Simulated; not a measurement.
**Four-centre ligand exchange**

Start structure (CH8OSSi, singlet), relaxed at PBE0-D4/def2-TZVP:

```xyz
12
angstrom
Si -0.0639 0.5330 -0.0164
H 0.8800 -0.3610 -0.7449
O -1.5857 0.3441 -0.6199
C -2.2500 -0.8947 -0.5916
H 0.2718 1.9573 -0.2274
H -0.0426 0.1712 1.4279
H 3.6713 1.1047 -0.0084
S 3.1083 1.0729 1.2089
H -3.2359 -0.7685 -1.0427
H -2.3838 -1.2580 0.4349
H -1.7051 -1.6583 -1.1606
H 3.3358 -0.2427 1.3403
```

The step: CH₆OSi ([CH3][O][SiH3]) + H₂S → CH₆OSSi ([CH3][O][SiH2][SH]) + H₂; bonds formed: Si1–S8, H2–H7; bonds broken: Si1–H2, H7–S8. Program: an electronic-structure code. Basis: def2-TZVPP and def2-QZVPP. Cores are frozen in the correlated methods. Extrapolation: Hartree–Fock as exp(−7.88 √X), correlation as X^−2.97. Energies below are by CCSD(T) at an estimated basis limit (MP2 extrapolated from triple and quadruple zeta, plus CCSD(T) − MP2 in triple zeta).

Question: What are the electronic barrier and the energy of the step, from the start structure to the end structure? (An estimate is asked for; the value comes from the calculation.)

Answer: Computed: Barrier 188.5 kJ/mol; step energy -40.7 kJ/mol (downhill); reverse barrier, their difference, 229.2 kJ/mol. Barrier and step energy count from the start structure, the reverse barrier from the end structure.

The saddle point: One imaginary mode of 1007i cm⁻¹.
```
  pair  start (Å)  saddle (Å)  end (Å)
Si1–S8       3.44        2.49     2.12
 H2–H7       3.24        0.97     0.75
Si1–H2       1.49        1.69     4.43
 H7–S8       1.34        1.72     3.83
```

Zero-point energy (harmonic, PBE0-D4): ZPE is 219.7 kJ/mol at the start and 217.7 kJ/mol at the saddle, so the barrier goes from 188.5 to 186.4 kJ/mol.

T1 diagnostic: at most 0.013.

Labels in which every atom is bracketed show which atoms are joined, not bond orders.

For scale, one of the runs: CCSD(T)/def2-TZVPP, 258 basis functions (an equivalent command: `dft run in.yaml --threads 4`). The run took 57 s on 4 CPU threads (shared host), with 5.7 GiB of host memory at its peak.
